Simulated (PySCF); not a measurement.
Order these species by their calculated properties.

Species are written as SMILES; each is one conformer at its optimised geometry, gas phase (atoms past krypton carry core potentials, spin–orbit coupling is left out). Electronic properties by PySCF.

Dipoles, sizes and rotational constants follow the conformer. The torsions of the flexible species, by atom-mapped SMILES:
- `[CH3:1][CH2:2]/[C:3](=[CH:4]/[SiH3:5])[Si@H:6]([CH3:7])[OH:8]`: C1–C2–C3–C4 107°, C2–C3–Si6–C7 -117°, H–O8–Si6–C3 57°
- `[CH3:1][CH2:2][O:3][Si@@H:4]([CH3:5])/[CH:6]=[CH:7]/[SiH3:8]`: C1–C2–O3–Si4 169°, C2–O3–Si4–C5 67°, O3–Si4–C6–C7 -129°
- `[CH3:1][C:2]#[C:3][SiH2:4][O:5][SiH3:6]`: C3–Si4–O5–Si6 12°
- `[CH3:1][O+:2]([AlH3-:3])[CH2:4][O:5][CH:6]=[O:7]`: C1–O2–C4–O5 -79°, O2–C4–O5–C6 96°, C4–O5–C6–O7 -2°

The conformers of `O=C(F)C1CCCCC1` and `[SiH3]C[C@@H]1COCC[SiH2]1` aren't listed.

(1) Rank by lowest singlet excitation, lowest first (TDDFT CAM-B3LYP/def2-SVPD at PBE0-D3(BJ)/def2-SVP geometries).
A. `CCO[Si@@H](C)/C=C/[SiH3]`
B. `[O+]#[C-]->[Ag][SiH3]`
C. `CC/C(=C/[SiH3])[Si@H](C)O`
D. `[SiH3]C[C@@H]1COCC[SiH2]1`
E. `C1CCC(C(=O)F)CC1`
F. `C[S+]([AlH3-])C`
G. `Br[Te](Br)(Br)Br`

(2) Give the two extremes of that set as wavelengths.

(3) Rank by lowest triplet excitation (Tamm–Dancoff), lowest first (TDA CAM-B3LYP/def2-SVPD at PBE0-D3(BJ)/def2-SVP geometries).
A. `[Si@@H](C)(OCC)/C=C/[SiH3]`
B. `Br[Te](Br)(Br)Br`
C. `[O+]#[C-]->[Ag][SiH3]`
D. `O=C(F)C1CCCCC1`
E. `[SiH3]C[C@@H]1COCC[SiH2]1`
F. `CC/C(=C/[SiH3])[Si@H](C)O`
G. `CC#C[SiH2]O[SiH3]`

(4) Give the two extremes of that set in kJ/mol.

(5) Rank by static isotropic polarisability, lowest first (CAM-B3LYP/def2-SVPD at PBE0-D3(BJ)/def2-SVP geometries).
A. `[SiH3]C[C@@H]1COCC[SiH2]1`
B. `[SiH2](O[SiH3])C#CC`
C. `CC/C(=C/[SiH3])[Si@H](C)O`
D. `[O+]#[C-]->[Ag][SiH3]`
E. `C(=O)(C1CCCCC1)F`

(6) By how much do the two ends of that ranking differ?

(7) Rank by smallest rotational constant, highest first (PBE0-D3(BJ)/def2-SVP).
A. `C[O+]([AlH3-])COC=O`
B. `[S+](C)(C)[AlH3-]`
C. `C[Si@@H](/C=C/[SiH3])OCC`
D. `[O+]#[C-]->[Ag][SiH3]`
E. `C(#CC)[SiH2]O[SiH3]`
F. `Br[Te](Br)(Br)Br`
G. `CC/C(=C/[SiH3])[Si@H](C)O`

(8) Give the two extremes of that set in cm⁻¹.

(9) Rank by electronic spatial extent ⟨r²⟩ about the centre of nuclear charge, lowest first (CAM-B3LYP/def2-SVPD at PBE0-D3(BJ)/def2-SVP geometries).
A. `O(CC)[Si@@H](C)/C=C/[SiH3]`
B. `C[S+](C)[AlH3-]`
C. `C[O+]([AlH3-])COC=O`
D. `CC#C[SiH2]O[SiH3]`
E. `CC/C(=C/[SiH3])[Si@H](C)O`

(10) Rank by dipole moment, lowest first (CAM-B3LYP/def2-SVPD at PBE0-D3(BJ)/def2-SVP geometries).
A. `CC/C(=C/[SiH3])[Si@H](C)O`
B. `C[O+]([AlH3-])COC=O`
C. `[SiH2](C#CC)O[SiH3]`
D. `[O+]#[C-]->[Ag][SiH3]`
E. `C[S+](C)[AlH3-]`
F. `[SiH3]/C=C/[Si@@H](OCC)C`
G. `[Te](Br)(Br)(Br)Br`

(11) Give the two extremes of that set in atomic units.

## Answers

(1) G (2.87 eV), B (3.48 eV), C (5.70 eV), A (5.81 eV), E (5.97 eV), F (6.53 eV), D (7.14 eV).

(2) `Br[Te](Br)(Br)Br`: 433 nm; `[SiH3]C[C@@H]1COCC[SiH2]1`: 174 nm.

(3) B (2.56 eV), C (3.14 eV), F (3.85 eV), A (4.04 eV), G (4.86 eV), D (5.39 eV), E (6.98 eV).

(4) `Br[Te](Br)(Br)Br`: 247 kJ/mol; `[SiH3]C[C@@H]1COCC[SiH2]1`: 673 kJ/mol.

(5) D (79.5 au), E (81.2 au), B (91.0 au), A (115.4 au), C (118.7 au).

(6) By 39.2 au, between `CC/C(=C/[SiH3])[Si@H](C)O` and `[O+]#[C-]->[Ag][SiH3]`.

(7) B (2.228 GHz), D (1.208 GHz), A (1.060 GHz), E (0.870 GHz), G (0.780 GHz), C (0.451 GHz), F (0.302 GHz).

(8) `Br[Te](Br)(Br)Br`: 0.0101 cm⁻¹; `C[S+](C)[AlH3-]`: 0.0743 cm⁻¹.

(9) B (637 bohr²), C (1127 bohr²), D (1328 bohr²), E (1713 bohr²), A (2542 bohr²).

(10) G (0.05 D), F (1.46 D), A (1.62 D), C (2.27 D), B (3.63 D), E (4.70 D), D (5.17 D).

(11) `Br[Te](Br)(Br)Br`: 0.02 au; `[O+]#[C-]->[Ag][SiH3]`: 2.04 au.

Wall time of the runs with 5 to 22 atoms in the input: PBE0-D3(BJ)/def2-SVP geometry optimisation (7 runs), 46 s to 9.1 min each; TDDFT CAM-B3LYP/def2-SVPD (9 runs), 29 s to 18 min each. They ran on one thread of various AMD EPYC, Arm Neoverse and Intel Xeon processors (where recorded). This isn't a like-for-like benchmark. Some hosts were shared with other jobs.
